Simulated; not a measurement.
Spin states of SiH2Cl2, started from a rough parent molecule geometry. Each multiplicity (1, 3) was relaxed separately from this start (or a copy with other small noise):

```xyz
5

Si     0.0014    -0.1768     0.0095
Cl     1.6853     1.0057     0.0277
Cl    -1.6281     1.0673    -0.0784
H     -0.0389    -0.8886     1.2464
H     -0.0197    -1.0075    -1.2051
```

Charge 0. Energies are electronic, without zero-point terms. Runs at multiplicity 5 are not shown (unconverged, doubtful or too high), so this orders the listed states alone. The multiplicity alone is fixed; the spatial state is the one that the search reached.

Task: What spin state does PBE0/def2-TZVP (unrestricted) prefer here?

Result: Singlet < triplet. The singlet lies lowest; the triplet follows 98.4 kcal/mol above it.

| state | ΔE (kcal/mol) | <S²> | point group | bonding | Hessian |
|---|---|---|---|---|---|
| singlet | 0.0 | 0.00 | C2v | same bonds, tetrahedral | minimum |
| triplet | 98.4 | 2.01 | C1 | same bonds, four-coordinate with largest angles of 145° and 106° | minimum |

- singlet: distances Si1–Cl2 2.041 Å, Si1–Cl3 2.041 Å, Si1–H4 1.475 Å, Si1–H5 1.475 Å; angles at Si1 108, 108, 108, 108, 110, 113°.
- triplet: distances Si1–Cl2 2.089 Å, Si1–Cl3 2.344 Å, Si1–H4 1.486 Å, Si1–H5 1.610 Å; angles at Si1 55, 94, 98, 105, 106, 145°.
